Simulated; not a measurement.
Computed with an electronic-structure code on PBE0-D4/def2-TZVP structures; ΔE is electronic, products minus reactants. CCSD(T)/CBS adds triple-zeta CCSD(T) − MP2 to the extrapolated MP2 energy (def2 sets, frozen cores). This one scheme is used for every species. Functionals use def2-TZVPP. For Ge outer-core shells are correlated without core-valence functions, which leaves a few kJ/mol of doubt a bond. Scalar relativity is left out up to krypton. One conformer a species, not always the lowest.

Consider the substitution at a C–N bond: `N=[C](N)[GeH3]` + HCl → `N=[C](Cl)[GeH3]` + NH₃.

`N=[C](N)[GeH3]`:

Z-matrix (Å, degrees):
```
Ge
C 1 1.974
H 1 1.544 2 109.3
H 1 1.530 2 109.1 3 -120.1
H 1 1.533 2 109.2 3 118.9
N 2 1.369 1 116.9 3 -16.4
N 2 1.272 1 115.7 3 167.0
H 6 1.004 2 119.5 1 19.3
H 6 1.009 2 118.8 1 171.8
H 7 1.024 2 112.4 1 178.4
```

HCl:

```xyz
2

Cl   -0.338    0.534   -0.100
H     0.338   -0.534    0.100
```

`N=[C](Cl)[GeH3]`:

```xyz
8

N     0.015   -0.842    1.724
C     0.493   -0.137    0.809
Cl    2.076    0.580    1.064
Ge   -0.275    0.323   -0.952
H    -0.902   -1.204    1.468
H     0.663   -0.194   -2.047
H    -1.645   -0.371   -1.025
H    -0.424    1.845   -1.041
```

NH₃:

```xyz
4

N    -0.193    0.061   -0.196
H     0.710    0.456   -0.425
H    -0.453    0.421    0.714
H    -0.063   -0.938   -0.093
```

(1) Is it downhill or uphill in electronic energy at CCSD(T)/CBS, and by how much? (An estimate is asked.)

(2) What do these levels give: ωB97X-V, B2PLYP, PBE, CCSD(T)/def2-TZVPP, MP2/def2-QZVPP, SCS-MP2/def2-QZVPP? (Best estimate.)

Largest T1 diagnostic among the species: 0.013.

## Answers

(1) Computed: Uphill: ΔE = +20.6 kJ/mol.

(2) The program gave: ωB97X-V 27.5, B2PLYP 24.6, PBE 23.9, CCSD(T)/def2-TZVPP 23.4, MP2/def2-QZVPP 20.9, SCS-MP2/def2-QZVPP 20.3 kJ/mol.

From PBE to PBE0 (25 % exact exchange), in def2-TZVPP and without D4, ΔE moves by +4.5 kJ/mol. In def2-TZVPP, CCSD(T) changes the Hartree–Fock value by −9.0 kJ/mol (the triples alone add −2.5 kJ/mol) and MP2 changes it by −9.7 kJ/mol.

Wall-clock times of runs on species here (2 to 10 atoms): PBE0-D4/def2-TZVPP single point (4 runs), 0.2 to 2.6 s each on 2 to 4 threads; wB97X-V/def2-TZVPP single point (4 runs), 0.6 to 7 s each on 2 to 4 threads; CCSD(T)/def2-QZVPP single point (2 runs), 0.95 to 10 s each on 2 threads; PBE0-D4/def2-TZVP relaxation (4 runs), 0.65 to 34 s each on 2 to 4 threads; MP2/def2-QZVPP single point (2 runs), 12 to 20 s each on 4 threads; CCSD(T)/def2-TZVPP single point (4 runs), 0.25 s to 2 min each on 2 to 4 threads. They ran on various AMD EPYC, Arm Neoverse and Intel Xeon processors (where recorded). Some hosts were shared, and the program was a development build.
